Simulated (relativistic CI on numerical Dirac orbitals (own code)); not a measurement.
Radial Dirac CI calculation of Rn56+.

Command:

```sh
python run_levels.py task.json out
```

Input:

```
atom Rn  Z=86  charge=56  electrons=30
nucleus A=222  rms_radius_fm=7.3989
hamiltonian dirac-coulomb  breit=on  qed=off  c_scale=1
orbitals kli  potential=per-configuration
slater_scale 1
correlation none
mixing on
grid step=0.0125 r_max=2.6
scf mixing=0.05 start=green max_iterations=150 tolerance=2e-08 node_fill=0.05
configurations
  [Ar] 3d10 4s2
  [Ar] 3d10 4s 4p
  [Ar] 3d10 4p2
  [Ar] 3d10 4s 4d
  [Ar] 3d10 4s 4f
end
```

Output:

```
SCF 1: [Ar] 3d10 4s2
 iter      energy (Ha)   residual   last orbital (Ha)
    1    -20884.052374   7.74e+00   -186.22985
    2    -20904.005399   7.35e+00   -183.27332
    3    -21079.774309   3.83e-01   -136.97101
    4    -21080.190863   2.51e-01   -137.48046
    5    -21080.698608   3.84e-02   -135.95389
    6    -21080.703560   1.59e-03   -136.11759
    7    -21080.703649   7.23e-04   -136.10988
    8    -21080.703668   7.46e-05   -136.11075
    9    -21080.703667   1.05e-05   -136.11097
   10    -21080.703667   1.23e-06   -136.11101
   11    -21080.703667   2.76e-08   -136.11101
   12    -21080.703667   3.56e-10   -136.11101
SCF 2: [Ar] 3d10 4s 4p
 iter      energy (Ha)   residual   last orbital (Ha)
    1    -20873.200085   7.74e+00   -171.70489
    2    -20893.262446   7.34e+00   -168.81282
    3    -21069.826363   3.82e-01   -124.21188
    4    -21070.256172   2.45e-01   -124.71400
    5    -21070.754509   3.78e-02   -123.26762
    6    -21070.759719   1.98e-03   -123.42401
    7    -21070.759800   5.89e-04   -123.41454
    8    -21070.759823   6.14e-05   -123.41453
    9    -21070.759822   4.94e-06   -123.41468
   10    -21070.759822   1.39e-06   -123.41470
   11    -21070.759822   1.24e-08   -123.41470
SCF 3: [Ar] 3d10 4p2
 iter      energy (Ha)   residual   last orbital (Ha)
    1    -20861.746346   7.75e+00   -171.70489
    2    -20881.924788   7.35e+00   -168.80120
    3    -21059.372426   3.83e-01   -124.06008
    4    -21059.822140   2.38e-01   -124.59198
    5    -21060.301681   3.80e-02   -123.10324
    6    -21060.307050   1.75e-03   -123.26143
    7    -21060.307124   5.89e-04   -123.25302
    8    -21060.307146   6.12e-05   -123.25342
    9    -21060.307146   3.82e-06   -123.25359
   10    -21060.307146   1.35e-06   -123.25361
   11    -21060.307146   9.20e-09   -123.25360
SCF 4: [Ar] 3d10 4s 4d
 iter      energy (Ha)   residual   last orbital (Ha)
    1    -20860.531633   7.75e+00   -165.69533
    2    -20880.766215   7.35e+00   -162.57133
    3    -21058.694128   3.89e-01   -115.13415
    4    -21059.173818   2.37e-01   -115.71622
    5    -21059.663189   3.91e-02   -114.22972
    6    -21059.669179   1.63e-03   -114.39917
    7    -21059.669241   5.97e-04   -114.39032
    8    -21059.669266   7.24e-05   -114.39061
    9    -21059.669266   5.60e-06   -114.39087
   10    -21059.669266   1.44e-06   -114.39089
   11    -21059.669266   1.38e-08   -114.39089
SCF 5: [Ar] 3d10 4s 4f
 iter      energy (Ha)   residual   last orbital (Ha)
    1    -20849.720848   7.74e+00   -160.48300
    2    -20870.187150   7.35e+00   -157.10939
    3    -21049.975337   3.97e-01   -107.62630
    4    -21050.700498   1.92e-01   -108.49550
    5    -21051.036420   3.64e-02   -106.08445
    6    -21051.041962   3.22e-03   -106.26389
    7    -21051.041935   1.24e-03   -106.25500
    8    -21051.041984   5.01e-05   -106.26177
    9    -21051.041984   7.35e-06   -106.26194
   10    -21051.041984   1.85e-06   -106.26197
   11    -21051.041984   1.37e-08   -106.26196
orbital energies (Ha): 2p1/2 -752.4663  2p3/2 -651.1609  3s -274.5146  3p1/2 -263.9389  3p3/2 -239.9507  3d3/2 -223.2368  3d5/2 -218.1217  4s -136.1110
configuration averages (Ha): Dirac-Coulomb, Breit, QED
  4s2                         -21080.703667   27.633145    0.000000
  4s 4p                       -21070.759822   27.652550    0.000000
  4p2                         -21060.307146   27.673281    0.000000
  4s 4d                       -21059.669266   27.575140    0.000000
  4s 4f                       -21051.041984   27.528136    0.000000
levels: no., configuration, term, J, E (cm-1), weight
   1 4s2                    1S   0                0.0  0.99
   2 4s 4p                  3P*  0           937804.0  1.00
   3 4s 4p                  3P*  1          1020737.8  0.73
   4 4p2                    3P   0          2144495.4  0.69
   5 4s 4p                  3P*  2          2731937.7  1.00
   6 4s 4p                  1P*  1          2919565.2  0.73
   7 4p2                    3P   1          3866439.5  1.00
   8 4p2                    1D   2          3878617.8  0.63
   9 4s 4d                  3D   1          4364941.2  1.00
  10 4s 4d                  3D   2          4415216.0  0.75
  11 4s 4d                  3D   3          4737408.8  1.00
  12 4s 4d                  1D   2          4828449.2  0.72
  13 4p2                    3P   2          5697695.4  0.63
  14 4p2                    1S   0          5789759.2  0.69
lowest total energy -21053.138221 Ha
end: converged
```

Against the reference input this run has: nuclear radius 7.3989 fm, SCF mixing 0.05, QED terms off. The reference run ends at -21037.388947 Ha with Breit and QED terms. With a changed speed of light or nuclear radius the levels are not those of the real ion, and the QED model is not rescaled.
